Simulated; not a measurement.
**Question.** Name a neutral molecule of C, Cl, Ge and H with HOMO–LUMO gap (PBE/def2-TZVPP) between 5.80 and 6.10 eV and HOMO–LUMO gap (PBE0/def2-TZVPP) between 8.20 and 8.50 eV (PBE0-D4/def2-TZVP geometry).

**Answer.** `Cl[CH2][GeH3]` (5.97 eV, 8.25 eV); `[CH3][GeH2][CH2]Cl` (5.98 eV, 8.29 eV). Other molecules can fit too; these were computed, each in one conformer that needn't be the lowest.

Wall time of a run on species here: PBE0-D4/def2-TZVP vibrational analysis, 99 s. It ran on 2 threads of Arm Neoverse V1. Shared host; development build.
